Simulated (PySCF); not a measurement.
Predicted microwave data (PBE0/def2-SVPD in PySCF (dipole) on a GFN2-xTB geometry, gas phase) for one isomer of C5H11ClSi:

| Item | Value |
| --- | --- |
| Rotational constants | A = 2670, B = 971.1, C = 909.3 MHz |
| Dipole components | \|μa\| = 0.21 D, \|μb\| = 0.76 D, \|μc\| = 0.83 D |
| Inertial defect | -153.93 u·Å² |
| κ | -0.93 |

**Question.** Which candidate fits, each taken in the one conformer that was computed?
A. `[SiH3:1][C@@H:2]1[CH2:3][CH2:4][CH2:5][C@H:6]1[Cl:7]` with Si1–C2–C3–C4 -165°, C2–C3–C4–C5 25°, C3–C4–C5–C6 0°, C4–C5–C6–Cl7 -148°
B. `[CH3:1][CH:2]([CH3:3])[SiH2:4]/[CH:5]=[CH:6]\[Cl:7]` with C1–C2–Si4–C5 -178°, C2–Si4–C5–C6 -70°
C. `[SiH3:1][CH2:2]/[CH:3]=[CH:4]\[CH2:5][CH2:6][Cl:7]` with Si1–C2–C3–C4 88°, C3–C4–C5–C6 -116°, C4–C5–C6–Cl7 178°

**Answer.** B. It is CC(C)[SiH2]/C=C\Cl, a near-prolate asymmetric top, point group C1. The candidates at the same level (rigid rotor, commonest isotopes):

| SMILES | A (MHz) | B (MHz) | C (MHz) | μa (D) | μb (D) | μc (D) | Δ (u·Å²) | point group | rotor |
| --- | --- | --- | --- | --- | --- | --- | --- | --- | --- |
| [SiH3][C@@H]1CCC[C@H]1Cl | 1833 | 1707 | 938.4 | 0.07 | 2.30 | 0.22 | -33.21 | C1 | asymmetric top |
| [SiH3]C/C=C\CCCl | 2696 | 745.2 | 626.4 | 1.97 | 1.25 | 0.35 | -58.84 | C1 | asymmetric top |
| CC(C)[SiH2]/C=C\Cl | 2670 | 971.1 | 909.3 | 0.21 | 0.76 | 0.83 | -153.93 | C1 | near-prolate asymmetric top |

`[SiH3]C/C=C\CCCl` has C 31 % too low; `[SiH3][C@@H]1CCC[C@H]1Cl` has B 76 % too high. No structure here is proved a minimum.

Time and hardware: 3 timed runs behind this (TDDFT PBE0/def2-SVPD; inputs of 18 atoms) needed 59 s to 1.7 min of wall time each, on one thread of Arm Neoverse N1 or Arm Neoverse V1. The hosts were shared with other jobs.
